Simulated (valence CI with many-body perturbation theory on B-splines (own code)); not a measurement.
# Og CVI: electric-dipole lines

Computed by valence CI with perturbative core correlation (CI+MBPT): three valence electrons over a frozen Dirac-Fock core [Ne], a basis of 11 s, 11 p, 10 d, 8 f, 5 g, 2 h functions for each j, with the one-electron correlation potential Σ1 (screened to all orders), the two-electron term Σ2, the three-electron term Σ3, Breit, model QED; selected single and double excitations, second order for the rest, scaled by the run's own slope (own B-spline code, finite nucleus).

No measured spectrum was set against this ion. As an estimate, large intervals hold to a few tenths of a per cent, small ones and those within an open d or f shell to about a per cent. The start configuration was taken from a lighter ion of the sequence.

Lines 101 to 150 of 545 in falling wavelength, among levels below 1108.3 Ry, chosen from the strongest by gf and those to the six lowest levels. Wavelengths and rates use the calculated energies. Electric multipoles are in the length gauge, E1 and E2 with the static RPA response of the core. Weak lines are less certain than strong ones. Lines between different terms over intervals too small for the method are left out, as are lines whose strength nearly cancels. The highest levels of a list are the least certain.

Levels are named by their leading jj configuration (3d3/2^4 stands for four electrons in 3d with j = 3/2), which in mixed levels can hold well under half, so a name can repeat and another be missing. Letters in brackets count levels of one name in rising energy.

```tsv
λ vac (Å)	Upper	Lower	A (s⁻¹)	log gf	Branch %
11.25	(3p3/2^2 3d5/2) J=5/2 [b]	(3p3/2^3) J=3/2	8.67e+12	-0.01	1.5
11.25	(3p3/2 3d3/2 3d5/2) J=9/2 [b]	(3p3/2^2 3d3/2) J=7/2	7.15e+12	0.13	1.5
11.24	(3p3/2 3d3/2 3d5/2) J=3/2 [b]	(3p3/2^2 3d3/2) J=1/2	4.28e+12	-0.49	0.8
11.24	(3p1/2 3d3/2 3d5/2) J=5/2 [a]	(3p1/2 3p3/2 3d3/2) J=5/2 [a]	1.69e+12	-0.72	12.3
11.23	(3s 3d3/2 3d5/2) J=5/2 [a]	(3s 3p3/2 3d3/2) J=3/2 [a]	3.76e+12	-0.37	1.5
11.22	(3s^2 3d5/2) J=5/2	(3s^2 3p3/2) J=3/2	4.72e+12	-0.27	99.9
11.21	(3p1/2 3p3/2 3d5/2) J=5/2 [b]	(3p1/2 3p3/2^2) J=3/2	6.68e+12	-0.12	2.9
11.21	(3s 3p1/2 3d5/2) J=7/2	(3s 3p1/2 3p3/2) J=5/2	4.20e+12	-0.20	99.0
11.19	(3p1/2 3d3/2 3d5/2) J=7/2 [b]	(3p1/2 3p3/2 3d3/2) J=5/2 [b]	3.77e+12	-0.25	1.3
11.19	(3s 3p3/2 3d5/2) J=7/2 [a]	(3s 3p3/2^2) J=5/2	5.67e+12	-0.07	53.5
11.18	(3s 3p3/2 3d5/2) J=3/2 [b]	(3s 3p3/2^2) J=1/2	3.71e+12	-0.56	1.0
11.18	(3p3/2 3d3/2 3d5/2) J=5/2 [c]	(3p3/2^2 3d3/2) J=3/2 [a]	3.04e+12	-0.47	0.6
11.17	(3s 3p1/2 3d5/2) J=5/2 [a]	(3s 3p1/2 3p3/2) J=3/2 [a]	4.45e+12	-0.30	95.2
11.15	(3p1/2 3d3/2 3d5/2) J=3/2 [b]	(3p1/2 3p3/2 3d3/2) J=1/2 [b]	2.77e+12	-0.68	0.9
11.13	(3p1/2 3p3/2 3d5/2) J=7/2 [b]	(3p1/2 3p3/2^2) J=5/2	5.78e+12	-0.07	5.6
11.13	(3s 3d3/2 3d5/2) J=3/2 [a]	(3s 3p3/2 3d3/2) J=1/2 [a]	3.28e+12	-0.61	1.3
11.12	(3p1/2 3d5/2^2) J=1/2	(3p1/2 3p3/2 3d5/2) J=3/2 [b]	6.15e+12	-0.64	56.3
11.10	(3p1/2 3d5/2^2) J=7/2	(3p1/2 3p3/2 3d5/2) J=7/2 [a]	2.04e+12	-0.52	21.4
11.09	(3p3/2 3d3/2 3d5/2) J=3/2 [b]	(3p3/2^2 3d3/2) J=3/2 [a]	2.48e+12	-0.74	0.5
11.08	(3p1/2 3d5/2^2) J=3/2	(3p1/2 3p3/2 3d5/2) J=3/2 [a]	4.68e+12	-0.46	45.3
11.06	(3p1/2 3d5/2^2) J=9/2	(3p1/2 3p3/2 3d5/2) J=9/2	2.00e+12	-0.44	23.0
11.06	(3p1/2 3d5/2^2) J=5/2	(3p1/2 3p3/2 3d5/2) J=5/2 [a]	4.82e+12	-0.27	48.8
11.02	(3s 3d3/2 3d5/2) J=9/2	(3s 3p3/2 3d3/2) J=7/2	4.35e+12	-0.10	1.1
11.01	(3s 3d5/2^2) J=5/2	(3s 3p3/2 3d5/2) J=5/2 [a]	5.62e+12	-0.21	51.0
11.00	(3s 3p1/2 3d5/2) J=5/2 [b]	(3s 3p1/2 3p3/2) J=5/2	7.74e+11	-1.07	16.1
10.99	(3s 3d5/2^2) J=3/2	(3s 3p3/2 3d5/2) J=3/2 [a]	3.33e+12	-0.62	24.2
10.96	(3s 3p1/2 3d5/2) J=3/2	(3s 3p1/2 3p3/2) J=5/2	7.90e+10	-2.25	0.9
10.91	(3s 3d5/2^2) J=9/2	(3s 3p3/2 3d5/2) J=9/2	2.47e+12	-0.35	25.5
10.82	(3s 3p3/2 3d5/2) J=7/2 [b]	(3s 3p3/2^2) J=5/2	1.89e+12	-0.58	0.5
10.68	(3s 3p1/2 3d5/2) J=5/2 [b]	(3s 3p1/2 3p3/2) J=3/2 [a]	6.25e+09	-3.19	0.1
10.64	(3s 3p1/2 3d5/2) J=3/2	(3s 3p1/2 3p3/2) J=3/2 [a]	3.12e+11	-1.67	3.7
6.983	(3s 3p1/2 4p3/2) J=3/2 [b]	(3s 3p1/2 4s) J=1/2 [b]	3.43e+13	0.00	17.5
6.973	(3s 3p1/2 4p3/2) J=1/2	(3s 3p1/2 4s) J=1/2 [b]	5.11e+13	-0.13	24.2
6.955	(3p1/2^2 4p3/2) J=3/2	(3p1/2^2 4s) J=1/2	6.02e+13	0.24	26.9
6.942	(3s 3p1/2 4d3/2) J=3/2 [b]	(3s 3p1/2 4p1/2) J=1/2 [b]	3.19e+13	-0.04	5.4
6.933	(3s 3p1/2 4d3/2) J=1/2	(3s 3p1/2 4p1/2) J=1/2 [b]	4.89e+13	-0.15	7.0
6.909	(3s 3p1/2 4p3/2) J=5/2	(3s 3p1/2 4s) J=3/2	6.24e+13	0.43	36.6
6.909	(3s 3p1/2 4p3/2) J=3/2 [a]	(3s 3p1/2 4s) J=1/2 [a]	6.07e+13	0.24	34.2
6.900	(3s^2 4p3/2) J=3/2	(3s^2 4s) J=1/2	6.41e+13	0.26	39.3
6.879	(3s 3p1/2 4p3/2) J=3/2 [b]	(3s 3p1/2 4s) J=3/2	2.88e+13	-0.09	14.7
6.858	(3s^2 4d3/2) J=3/2	(3s^2 4p1/2) J=1/2	6.05e+13	0.23	10.2
6.841	(3p1/2^2 4d3/2) J=3/2	(3p1/2^2 4p1/2) J=1/2	5.70e+13	0.20	14.4
6.818	(3s 3p1/2 4d3/2) J=3/2 [a]	(3s 3p1/2 4p1/2) J=1/2 [a]	5.85e+13	0.21	15.7
6.816	(3s 3p1/2 4d3/2) J=5/2	(3s 3p1/2 4p1/2) J=3/2	6.04e+13	0.40	22.2
6.794	(3s 3p1/2 4d3/2) J=3/2 [b]	(3s 3p1/2 4p1/2) J=3/2	2.84e+13	-0.10	4.8
3.258	(3s^2 3p3/2) J=3/2	(3s 3p1/2^2) J=1/2	2.89e+11	-2.73	46.5
2.835	(3p3/2 3d3/2 3d5/2) J=9/2 [a]	(3s 3d3/2 3d5/2) J=7/2 [b]	1.38e+13	-0.78	2.8
2.834	(3p3/2^2 3d5/2) J=7/2	(3s 3p3/2 3d5/2) J=5/2 [b]	8.07e+13	-0.11	14.6
2.829	(3p3/2^2 3d3/2) J=3/2 [a]	(3s 3p3/2 3d3/2) J=1/2 [b]	2.95e+13	-0.85	3.7
2.827	(3p3/2 3d3/2 3d5/2) J=7/2 [a]	(3s 3d3/2 3d5/2) J=7/2 [b]	3.32e+13	-0.50	6.6
```

Problem. How does gf follow from A for the line at 6.973 Å?

Solution. gf = 1.4992 × (2J+1)_upper × A / σ², with σ = 14340793 cm⁻¹ and 2J+1 = 2: gf = 0.746.

A run of the calculation behind this took 80 s on one thread of Arm Neoverse V1. The host was shared, so the time is rough.
